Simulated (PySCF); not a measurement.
NQR parameters of SMILES [O+]#[C-]->[W-]([OH])(<-[C-]#[O+])(<-[C-]#[O+])(<-[C-]#[O+])<-[C-]#[O+], [C₅HO₆W]-

Bonds: W1-O2 2.133 Å, W1-C4 1.996 Å, W1-C6 2.063 Å, W1-C8 2.054 Å, W1-C10 2.056 Å, W1-C12 2.062 Å, C4-O5 1.168 Å, C6-O7 1.153 Å, C8-O9 1.155 Å, C10-O11 1.155 Å, C12-O13 1.153 Å. O2 carries H3.

Total charge -1.

Calculated values (PySCF 2.14 with density-fitted X2C routines): field gradients with picture change, PBE0/pcSseg-1 (x2c-TZVPall-2c with s functions decontracted on W), spin–orbit X2C-1e with SNSO screening, no solvent, finite nuclei, PBE0-D3(BJ)/def2-SVP geometry.

Quadrupole moments (barn): 17O -0.02558.

Task: Give Vzz, the asymmetry η and eQq/h.

Result: 
| nucleus | atoms | Vzz (au) | η | eQq/h (MHz) |
| --- | --- | --- | --- | --- |
| 17O | O2 | 1.480 | 0.79 | -8.90 |
| 17O | O5 | 0.119 | 0.76 | -0.72 |
| 17O | O7/O9/O11/O13 | 0.131 | 0.73 | -0.79 |

Task: What do the heavy atoms' gradients become without picture change?

Result: 
| atoms | with picture change | without |
| --- | --- | --- |
| W1 | -0.690 | -0.672 |

Vzz in au. Without picture change the untransformed operator acts on decoupled orbitals, whose amplitude near the nucleus is too large, though p and d parts of opposite sign can make the total fall.

Timing: the PySCF run behind this (13 atoms in its input) took 22 min on one thread of Arm Neoverse V1, with a peak memory of 2.4 GiB. The host was shared with other jobs.
